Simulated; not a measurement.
Species: Lr2+. Configuration: [Rn] 5f14 6d1 (not the ground configuration). All-electron calculation, scalar-relativistic Kohn-Sham, PBEsol, spin-unpolarised, spherical densities, point nucleus. Program: a radial shooting solver on a logarithmic mesh with Libxc functionals.

Normalised radial functions P(r) = r R(r), r in bohr:

r	5d	6d
0.0009027	0.0000	0.0000
0.001233	0.0001	0.0000
0.001685	0.0002	0.0000
0.002283	0.0004	0.0001
0.003119	0.0010	0.0002
0.004262	0.0022	0.0005
0.005776	0.0048	0.0012
0.007891	0.0106	0.0026
0.01078	0.0229	0.0056
0.01461	0.0472	0.0115
0.01996	0.0950	0.0231
0.02727	0.1797	0.0437
0.03695	0.3066	0.0744
0.05048	0.4660	0.1129
0.06897	0.5778	0.1394
0.09347	0.4964	0.1184
0.1277	0.0897	0.0179
0.1745	-0.5177	-0.1286
0.2364	-0.8092	-0.1907
0.323	-0.3117	-0.0529
0.4413	0.7353	0.2008
0.598	1.3812	0.2860
0.817	1.1771	0.0546
1.116	0.5790	-0.3336
1.513	0.1753	-0.6170
2.067	0.0287	-0.6906
2.823	0.0022	-0.5629
3.826	0.0001	-0.3439
5.227	0.0000	-0.1422
7.141	0.0000	-0.0344

5d: eigenvalue -172.89 eV, 2 radial nodes at r = 0.134, 0.357 bohr, <r> = 0.702 bohr, 90 % of the charge inside 1.02 bohr. 6d: eigenvalue -14.487 eV, 3 radial nodes at r = 0.133, 0.345, 0.856 bohr, <r> = 2.46 bohr, 90 % of the charge inside 3.78 bohr.

Cost: the run behind this took 0.27 s of wall time on one thread (processor not recorded).
